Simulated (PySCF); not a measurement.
## Telling isomers of C7H6NP apart by NMR

Theoretical values (PySCF 2.14.0 with density-fitted response routines): GIAO PBE0/pcSseg-1 shieldings, geometry: GFN2-xTB. Non-relativistic Hamiltonian, single conformer, averaged over atoms made equivalent by symmetry, fast rotation or ring inversion, isolated molecule.

Shifts are taken against calculated references (same method and geometry level): 1H (31.72 ppm) and 13C (186.93 ppm) vs TMS. Splittings of carbon signals by F and P are missing where no couplings were computed. Where no couplings were computed, multiplicities follow the n + 1 count of equivalent neighbours, and m marks all less simple cases (inequivalent or close neighbours, rings, F or P nearby). Shifts are as computed. Against solution values, carbons near 30 ppm lie about +3 ppm off and those near 130 ppm about +5 ppm. Of 1211 compounds with measured shifts, 218 miss one by over three times the rms of a fit or turn the order of signals round; such compounds aren't used in these exercises.

(1) Tabulate the signals of `Cc1cpcc(C#N)c1`, `C#Cc1nccpc1C`, `Cc1cc(C#N)ccp1`, `Cc1cccc(C#N)p1`, `Cc1ccpc(C#N)c1` and their relative energies.

(2) What is the quickest way to tell Cc1cpcc(C#N)c1 from Cc1ccpc(C#N)c1?

(3) What is the quickest way to tell C#Cc1nccpc1C from Cc1ccpc(C#N)c1?

(4) What is the quickest way to tell C#Cc1nccpc1C from Cc1cc(C#N)ccp1?

Answers

(1) 
```tsv
SMILES	carbon types	δC	δH	E rel. (kcal/mol)
Cc1cpcc(C#N)c1	3×C 3×CH 1×CH3	167.8, 166.9, 149.5, 140.3, 124.9, 122.9, 27.8	9.38 (m, 1H), 9.19 (m, 1H), 7.89 (m, 1H), 2.71 (s, 3H)	1.1
C#Cc1nccpc1C	3×C 3×CH 1×CH3	176.2, 156.3, 154.3, 148.8, 93.3, 87.2, 27.9	9.26 (m, 1H), 8.74 (m, 1H), 3.21 (s, 1H), 2.99 (m, 3H)	41.4
Cc1cc(C#N)ccp1	3×C 3×CH 1×CH3	181.8, 166.1, 143.4, 140.0, 125.7, 117.3, 27.5	9.23 (m, 1H), 8.31 (m, 1H), 8.21 (m, 1H), 2.99 (m, 3H)	0.9
Cc1cccc(C#N)p1	3×C 3×CH 1×CH3	182.2, 148.5, 144.0, 141.0, 135.3, 125.5, 27.4	8.30 (m, 1H), 8.14 (m, 1H), 7.90 (m, 1H), 2.95 (m, 3H)	0.7
Cc1ccpc(C#N)c1	3×C 3×CH 1×CH3	165.3, 149.2, 147.2, 146.2, 141.4, 125.8, 26.3	9.26 (m, 1H), 8.34 (m, 1H), 8.14 (m, 1H), 2.70 (s, 3H)	0.0
```

Energies are electronic energies at PBE0/pcSseg-1 on these geometries, without zero-point or thermal terms, each for the one conformer computed, which needn't be the lowest.

(2) Both give the same number of carbon signals, with the same numbers of each carbon type, so the positions decide. The first has a substituted aromatic carbon (C) at 122.9 ppm, the second an aromatic CH at 147.2 ppm. Their most deshielded carbons lie at 167.8 and 165.3 ppm.

(3) Both give the same number of carbon signals, with the same numbers of each carbon type, so the positions decide. The first has a terminal alkyne carbon (CH) at 93.3 ppm, the second a nitrile carbon (C) at 125.8 ppm. Their most deshielded carbons lie at 176.2 and 165.3 ppm.

(4) Both give the same number of carbon signals, with the same numbers of each carbon type, so the positions decide. The first has a terminal alkyne carbon (CH) at 93.3 ppm, the second a substituted aromatic carbon (C) at 117.3 ppm. Their most deshielded carbons lie at 176.2 and 181.8 ppm.

Cost: 5 timed runs behind this (PBE0/pcSseg-1 NMR shielding; inputs of 15 atoms) needed 28 to 98 s of wall time each (median 32 s), on one thread of Arm Neoverse V1 or Arm Neoverse V2 (where recorded). Some hosts were shared with other jobs.
